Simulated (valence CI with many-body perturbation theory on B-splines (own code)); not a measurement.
Results of a calculation; reference values are marked as such.
**Rg⁷⁰⁺: what the settings do**

Method: configuration interaction combined with many-body perturbation theory (CI+MBPT): five valence electrons over a frozen Dirac-Fock core [Kr], a basis of 6 s, 6 p, 5 d, 5 f, 1 g functions for each j, with the one-electron correlation potential Σ1 (screened to all orders), the two-electron term Σ2, the three-electron term Σ3, Breit, model QED; selected single and double excitations, second order for the rest, scaled by the run's own slope (own B-spline code, finite nucleus).

No measured spectrum was set against this ion. As an estimate, large intervals hold to a few tenths of a per cent, small ones and those within an open d or f shell to about a per cent. The list stops below the first excitations out of the core. Only levels of the ground parity were solved; by the run's estimate the other parity begins above the list, which can be wrong where configurations are misplaced. The start configuration was taken from a lighter ion of the sequence.

The reference run has the lowest level (4d3/2^4 4d5/2) J=5/2 and an ionisation energy of 5192.47 eV. Its largest variational space holds 10000 state functions.

Levels are named by their leading jj configuration (3d3/2^4 stands for four electrons in 3d with j = 3/2), which in mixed levels can hold well under half, so a name can repeat and another be missing. Letters in brackets count levels of one name in rising energy.

Changed runs:
A. averaging of valence orbitals over low configurations on → off
B. natural orbitals for correlation on → off
C. scale of Σ1 1 → 0; highest l with Σ1, explicit Σ2 and valence Breit (higher l get mean screening factors) 3 → 0
D. start configuration 4d5 → 5d5 (bad on purpose)

Excitation energies of the reference run in cm⁻¹, and shifts in cm⁻¹:

```json
{"Level": "(4d3/2^3 4d5/2^2) J=5/2 [a]", "Reference": "1133190", "A": "+23", "B": "-651", "C": "-5611"}
{"Level": "(4d3/2^3 4d5/2^2) J=7/2 [a]", "Reference": "1194230", "A": "+6.6", "B": "-351", "C": "-913"}
{"Level": "(4d3/2^3 4d5/2^2) J=11/2", "Reference": "1205550", "A": "+14", "B": "-535", "C": "+6435"}
{"Level": "(4d3/2^3 4d5/2^2) J=3/2 [a]", "Reference": "1205720", "A": "+1.7", "B": "-192", "C": "-5736"}
{"Level": "(4d3/2^3 4d5/2^2) J=9/2", "Reference": "1236100", "A": "-2.9", "B": "-215", "C": "+3210"}
{"Level": "(4d3/2^3 4d5/2^2) J=5/2 [b]", "Reference": "1259340", "A": "-17", "B": "+94", "C": "-518"}
{"Level": "(4d3/2^3 4d5/2^2) J=7/2 [b]", "Reference": "1280180", "A": "-16", "B": "+87", "C": "+1371"}
{"Level": "(4d3/2^3 4d5/2^2) J=1/2", "Reference": "1289650", "A": "-27", "B": "+303", "C": "-3081"}
{"Level": "(4d3/2^3 4d5/2^2) J=3/2 [b]", "Reference": "1390380", "A": "-56", "B": "+989", "C": "-5777"}
{"Level": "Ionisation energy (eV)", "Reference": "5192.47", "A": "+0.0084", "B": "-0.22", "C": "+5.63"}
```

Run D: It gave no result: the start configuration must fill the lowest shells above the core. The program said: "5d is not the lowest shell of its kind above the core".

Timing: 4 of the runs behind this took 32 to 53 s of wall time each, on one thread of AMD EPYC 7R43 (Zen 3). The hosts were shared, so the times are rough.
